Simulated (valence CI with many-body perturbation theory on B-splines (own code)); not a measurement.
# E1 line list for Rn LXXXII

Method: valence CI with perturbative core correlation (CI+MBPT): three valence electrons over a frozen Dirac-Fock core [He], radial functions for each j: 11 s, 11 p, 10 d, 8 f, 5 g, 2 h, with the one-electron correlation potential Σ1 (screened to all orders), the two-electron term Σ2, the three-electron term Σ3, Breit, model QED; selected single and double excitations, second order for the rest, scaled by the run's own slope (own B-spline code, finite nucleus).

The last digits are not significant, and no measured levels were compared; by estimate large intervals hold to a few tenths of a per cent, small ones and those within an open d or f shell to about a per cent.

Lines 151 to 200 of 567 in falling wavelength, among levels below 1739.4 Ry, chosen from the strongest by gf and those to the six lowest levels. Wavelengths and rates use the calculated energies. Electric multipoles are in the length gauge, E1 and E2 with the static RPA response of the core. Weak lines are less certain than strong ones. Lines between different terms over intervals too small for the method are left out, as are lines whose strength nearly cancels. The highest levels of a list are the least certain.

Levels are named by their leading jj configuration (3d3/2^4 stands for four electrons in 3d with j = 3/2), which in mixed levels can hold well under half, so a name can repeat and another be missing. Letters in brackets count levels of one name in rising energy.

| λ vac (nm) | Upper | Lower | A (s⁻¹) | S (a.u.) |
| --- | --- | --- | --- | --- |
| 0.5966 | (2s 2p1/2 5g9/2) J=9/2 [b] | (2s 2p1/2 4f7/2) J=7/2 [b] | 1.82e+14 | 1.91e-01 |
| 0.5966 | (2s 2p1/2 5g9/2) J=7/2 | (2s 2p1/2 4f7/2) J=7/2 [b] | 1.20e+13 | 1.00e-02 |
| 0.5965 | (2s 2p1/2 5g9/2) J=9/2 [a] | (2s 2p1/2 4f7/2) J=7/2 [a] | 1.90e+14 | 1.99e-01 |
| 0.5965 | (2s^2 5g9/2) J=9/2 | (2s^2 4f7/2) J=7/2 | 1.91e+14 | 2.00e-01 |
| 0.5963 | (2s 2p1/2 5g9/2) J=11/2 | (2s 2p1/2 4f7/2) J=9/2 | 1.91e+14 | 2.40e-01 |
| 0.5963 | (2s 2p1/2 5g9/2) J=9/2 [b] | (2s 2p1/2 4f7/2) J=9/2 | 9.59e+12 | 1.00e-02 |
| 0.5912 | (2s 2p1/2 5f5/2) J=5/2 [a] | (2s 2p1/2 4d5/2) J=5/2 [a] | 7.79e+12 | 4.77e-03 |
| 0.5907 | (2s 2p1/2 5f5/2) J=7/2 | (2s 2p1/2 4d5/2) J=7/2 | 7.48e+12 | 6.09e-03 |
| 0.5903 | (2s^2 5f5/2) J=5/2 | (2s^2 4d5/2) J=5/2 | 7.85e+12 | 4.78e-03 |
| 0.5880 | (2s 2p1/2 5g7/2) J=5/2 | (2s 2p1/2 4f5/2) J=3/2 | 1.68e+14 | 1.01e-01 |
| 0.5879 | (2s 2p1/2 5g7/2) J=7/2 [b] | (2s 2p1/2 4f5/2) J=5/2 [b] | 1.73e+14 | 1.39e-01 |
| 0.5879 | (2s 2p1/2 5g7/2) J=5/2 | (2s 2p1/2 4f5/2) J=5/2 [b] | 2.10e+13 | 1.26e-02 |
| 0.5878 | (2s 2p1/2 5g7/2) J=7/2 [a] | (2s 2p1/2 4f5/2) J=5/2 [a] | 1.88e+14 | 1.51e-01 |
| 0.5878 | (2s^2 5g7/2) J=7/2 | (2s^2 4f5/2) J=5/2 | 1.88e+14 | 1.51e-01 |
| 0.5876 | (2s 2p1/2 5g7/2) J=9/2 | (2s 2p1/2 4f5/2) J=7/2 | 1.87e+14 | 1.87e-01 |
| 0.5876 | (2s 2p1/2 5g7/2) J=7/2 [b] | (2s 2p1/2 4f5/2) J=7/2 | 1.56e+13 | 1.25e-02 |
| 0.5856 | (2s 2p1/2 5f7/2) J=5/2 | (2s 2p1/2 4d5/2) J=3/2 | 1.04e+14 | 6.17e-02 |
| 0.5853 | (2s 2p1/2 5f7/2) J=7/2 [b] | (2s 2p1/2 4d5/2) J=5/2 [b] | 1.06e+14 | 8.42e-02 |
| 0.5852 | (2s 2p1/2 5f7/2) J=5/2 | (2s 2p1/2 4d5/2) J=5/2 [b] | 1.25e+13 | 7.39e-03 |
| 0.5849 | (2s 2p1/2 5f7/2) J=7/2 [a] | (2s 2p1/2 4d5/2) J=5/2 [a] | 1.15e+14 | 9.10e-02 |
| 0.5844 | (2s 2p1/2 5f7/2) J=9/2 | (2s 2p1/2 4d5/2) J=7/2 | 1.16e+14 | 1.15e-01 |
| 0.5842 | (2s 2p1/2 5f7/2) J=7/2 [b] | (2s 2p1/2 4d5/2) J=7/2 | 9.38e+12 | 7.39e-03 |
| 0.5840 | (2s^2 5f7/2) J=7/2 | (2s^2 4d5/2) J=5/2 | 1.16e+14 | 9.14e-02 |
| 0.5737 | (2s 2p1/2 5d3/2) J=5/2 | (2s 2p1/2 4p3/2) J=5/2 | 1.05e+13 | 5.86e-03 |
| 0.5735 | (2s 2p1/2 5d3/2) J=3/2 [a] | (2s 2p1/2 4p3/2) J=3/2 [a] | 1.17e+13 | 4.35e-03 |
| 0.5726 | (2s^2 5d3/2) J=3/2 | (2s^2 4p3/2) J=3/2 | 1.17e+13 | 4.34e-03 |
| 0.5673 | (2s 2p1/2 5f5/2) J=3/2 | (2s 2p1/2 4d3/2) J=1/2 | 7.52e+13 | 2.71e-02 |
| 0.5660 | (2s 2p1/2 5f5/2) J=5/2 [b] | (2s 2p1/2 4d3/2) J=3/2 [b] | 9.00e+13 | 4.83e-02 |
| 0.5659 | (2s 2p1/2 5f5/2) J=3/2 | (2s 2p1/2 4d3/2) J=3/2 [b] | 2.69e+13 | 9.61e-03 |
| 0.5650 | (2s 2p1/2 5f5/2) J=5/2 [a] | (2s 2p1/2 4d3/2) J=3/2 [a] | 1.08e+14 | 5.76e-02 |
| 0.5650 | (2s^2 5f5/2) J=5/2 | (2s^2 4d3/2) J=3/2 | 1.10e+14 | 5.85e-02 |
| 0.5645 | (2s 2p1/2 5f5/2) J=7/2 | (2s 2p1/2 4d3/2) J=5/2 | 1.09e+14 | 7.72e-02 |
| 0.5643 | (2s 2p1/2 5f5/2) J=5/2 [b] | (2s 2p1/2 4d3/2) J=5/2 | 1.83e+13 | 9.75e-03 |
| 0.5619 | (2s 2p1/2 5d5/2) J=3/2 | (2s 2p1/2 4p3/2) J=1/2 | 4.26e+13 | 1.49e-02 |
| 0.5606 | (2s 2p1/2 5d5/2) J=7/2 | (2s 2p1/2 4p3/2) J=5/2 | 6.40e+13 | 4.45e-02 |
| 0.5605 | (2s 2p1/2 5d5/2) J=5/2 [b] | (2s 2p1/2 4p3/2) J=3/2 [b] | 5.43e+13 | 2.83e-02 |
| 0.5604 | (2s 2p1/2 5d5/2) J=5/2 [a] | (2s 2p1/2 4p3/2) J=3/2 [a] | 6.32e+13 | 3.29e-02 |
| 0.5604 | (2s 2p1/2 5d5/2) J=3/2 | (2s 2p1/2 4p3/2) J=3/2 [b] | 1.48e+13 | 5.13e-03 |
| 0.5602 | (2s 2p1/2 5d5/2) J=5/2 [b] | (2s 2p1/2 4p3/2) J=5/2 | 9.55e+12 | 4.97e-03 |
| 0.5600 | (2s^2 5d5/2) J=5/2 | (2s^2 4p3/2) J=3/2 | 6.37e+13 | 3.31e-02 |
| 0.5247 | (2s 2p1/2 5p1/2) J=3/2 | (2s 2p1/2 4s) J=1/2 [b] | 1.76e+13 | 5.02e-03 |
| 0.5226 | (2s 2p1/2 5p1/2) J=1/2 [a] | (2s 2p1/2 4s) J=1/2 [a] | 3.95e+13 | 5.57e-03 |
| 0.5224 | (2p1/2^2 5p1/2) J=1/2 | (2p1/2^2 4s) J=1/2 | 3.51e+13 | 4.93e-03 |
| 0.5223 | (2s 2p1/2 5p1/2) J=3/2 | (2s 2p1/2 4s) J=3/2 | 2.24e+13 | 6.31e-03 |
| 0.5216 | (2s^2 5p1/2) J=1/2 | (2s^2 4s) J=1/2 | 4.06e+13 | 5.68e-03 |
| 0.5208 | (2s 2p1/2 5p1/2) J=1/2 [b] | (2s 2p1/2 4s) J=3/2 | 3.49e+13 | 4.87e-03 |
| 0.4926 | (2s 2p1/2 5d3/2) J=3/2 [b] | (2s 2p1/2 4p1/2) J=1/2 [b] | 2.38e+13 | 5.61e-03 |
| 0.4924 | (2s 2p1/2 5d3/2) J=1/2 | (2s 2p1/2 4p1/2) J=1/2 [b] | 3.67e+13 | 4.32e-03 |
| 0.4905 | (2s^2 5d3/2) J=3/2 | (2s^2 4p1/2) J=1/2 | 4.27e+13 | 9.95e-03 |
| 0.4904 | (2s 2p1/2 5d3/2) J=3/2 [a] | (2s 2p1/2 4p1/2) J=1/2 [a] | 4.19e+13 | 9.75e-03 |

The run behind this took 95 s of wall time on one thread of Arm Neoverse V1. The host was shared with other jobs.
